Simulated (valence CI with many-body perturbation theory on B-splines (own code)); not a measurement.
# Level structure of At XIV

Calculated by valence CI with perturbative core correlation (CI+MBPT): four valence electrons over a frozen Dirac-Fock core [Xe] 4f14, a basis of 9 s, 9 p, 10 d, 8 f, 5 g, 3 h, 1 i functions for each j, with the one-electron correlation potential Σ1, the two-electron term Σ2, the three-electron term Σ3, Breit, model QED; selected CI, second order for the rest (own B-spline code, finite nucleus).

No measured spectrum was set against this ion. As an estimate, terms of the open shell hold to 2 to 4 % of their energy, and close levels can change places. The list stops below the first excitations out of the core. Only levels of the ground parity were solved; by the run's estimate the other parity begins above the list, which can be wrong where configurations are misplaced.

Levels 1 to 34 of 34, with energies above the lowest level, (5d3/2^4) J=0. "Leading %" is the weight of the configuration and term that name the level; weights of strongly mixed levels are sums over their largest components and can fall short. In the jj column 3d3/2^4 stands for four electrons in 3d with j = 3/2. Lifetimes count E1, E2, E3, M1 and M2 decay at the calculated energies, and are blank where another channel may lead or the interval is too uncertain; long ones can be off by a factor of two.

```
No.  Configuration  Term  J  E (eV)  Leading %  Lifetime      g              Leading jj
  1            5d⁴    ³P  0   0.000         53                           5d3/2^4 (94 %)
  2            5d⁴    ⁵D  1   3.539         69   1.44 ms  1.499    5d3/2^3 5d5/2 (95 %)
  3            5d⁴    ⁵D  2   5.367         66   9.85 ms  1.353    5d3/2^3 5d5/2 (70 %)
  4            5d⁴    ³F  4   5.783         30            1.122    5d3/2^3 5d5/2 (93 %)
  5            5d⁴    ⁵D  3   6.141         44    162 ms  1.256    5d3/2^3 5d5/2 (75 %)
  6            5d⁴    ⁵D  0   8.863         58    326 μs         5d3/2^2 5d5/2^2 (92 %)
  7            5d⁴    ⁵D  4   9.275         42   1.32 ms  1.158  5d3/2^2 5d5/2^2 (90 %)
  8            5d⁴    ³F  2   9.525         33    592 μs  1.075  5d3/2^2 5d5/2^2 (75 %)
  9            5d⁴    ³G  3   9.649         48   1.11 ms  1.068  5d3/2^2 5d5/2^2 (75 %)
 10            5d⁴    ³H  5  10.445         70   2.12 ms  1.082  5d3/2^2 5d5/2^2 (99 %)
 11            5d⁴    ³P  1  10.833         53    714 μs  1.198  5d3/2^2 5d5/2^2 (88 %)
 12            5d⁴    ³H  6  11.047         55    864 ms  1.091  5d3/2^2 5d5/2^2 (97 %)
 13            5d⁴    ³G  4  11.748         60   4.28 ms  1.032  5d3/2^2 5d5/2^2 (95 %)
 14            5d⁴    ³F  3  11.834         42   1.28 ms  1.131  5d3/2^2 5d5/2^2 (90 %)
 15            5d⁴    ³D  2  11.900         38   3.27 ms  1.121  5d3/2^2 5d5/2^2 (92 %)
 16            5d⁴    ³F  4  13.899         47    647 μs  1.228    5d3/2 5d5/2^3 (51 %)
 17            5d⁴    ³F  2  13.956         41    462 μs  1.020  5d3/2^2 5d5/2^2 (84 %)
 18            5d⁴    ³F  3  14.999         47    346 μs  1.136    5d3/2 5d5/2^3 (91 %)
 19            5d⁴    ³F  4  15.598         40    612 μs  1.107  5d3/2^2 5d5/2^2 (58 %)
 20            5d⁴    ³D  1  15.839         65    257 μs  0.848    5d3/2 5d5/2^3 (91 %)
 21            5d⁴    ³G  5  15.870         70    759 μs  1.149    5d3/2 5d5/2^3 (99 %)
 22            5d⁴    ¹I  6  16.142         55    814 μs  1.074    5d3/2 5d5/2^3 (97 %)
 23            5d⁴    ³P  2  16.168         55   2.31 ms  1.296  5d3/2^2 5d5/2^2 (72 %)
 24            5d⁴    ³P  0  17.145         51    490 μs           5d3/2 5d5/2^3 (73 %)
 25            5d⁴    ³F  2  17.433         58    373 μs  0.998    5d3/2 5d5/2^3 (72 %)
 26            5d⁴    ¹F  3  17.660         41    519 μs  1.089    5d3/2 5d5/2^3 (94 %)
 27            5d⁴    ³F  3  19.861         68    642 μs  1.065    5d3/2 5d5/2^3 (98 %)
 28            5d⁴    ³P  1  19.883         93    383 μs  1.453    5d3/2 5d5/2^3 (96 %)
 29            5d⁴    ¹S  0  20.045         55                   5d3/2^2 5d5/2^2 (58 %)
 30            5d⁴    ¹G  4  20.256         77    374 μs  1.035    5d3/2 5d5/2^3 (85 %)
 31            5d⁴    ¹D  2  20.601         60    452 μs  1.107    5d3/2 5d5/2^3 (56 %)
 32            5d⁴    ³F  4  21.688         53    231 μs  1.163          5d5/2^4 (86 %)
 33            5d⁴    ¹D  2  23.970         58    226 μs  1.023          5d5/2^4 (63 %)
 34            5d⁴    ¹S  0  28.443         68    140 μs                 5d5/2^4 (72 %)
```

The ionisation energy to 5d³ ⁴F3/2 of the next ion comes out as 264.71 eV (NIST: 263 ± 3 eV (theoretical)). All 34 levels together are meant to be complete up to 57.827 eV.

The calculation behind this took 3.5 min of wall time on one thread of Arm Neoverse V1. The host was shared with other jobs, which can slow a run.
